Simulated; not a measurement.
Values are calculated unless marked as measured or tabulated.
The fermium ion Fm8+ is in [Rn] 5f6. Level of theory: scalar-relativistic Kohn-Sham, r2SCAN, spin-polarised, spherical densities, finite nucleus; meta-GGA in the generalised Kohn-Sham scheme; Fermi nuclear charge, rms radius of each element as measured or else 0.836 A^(1/3) + 0.57 fm (a radial shooting solver on a logarithmic mesh with Libxc functionals). Open shells are filled with parallel spins first. One electron is removed from 5d, 5f, 6p, 6s in turn, with full relaxation. Which removal costs least, and what does each cost?

Answer. 6p 140.15 eV; 5f 143.24 eV; 6s 184.54 eV; 5d 279.61 eV. The 6p electron leaves first.

Time and hardware: 5 timed runs behind this took 0.22 s of wall time each, on one thread (processor not recorded).
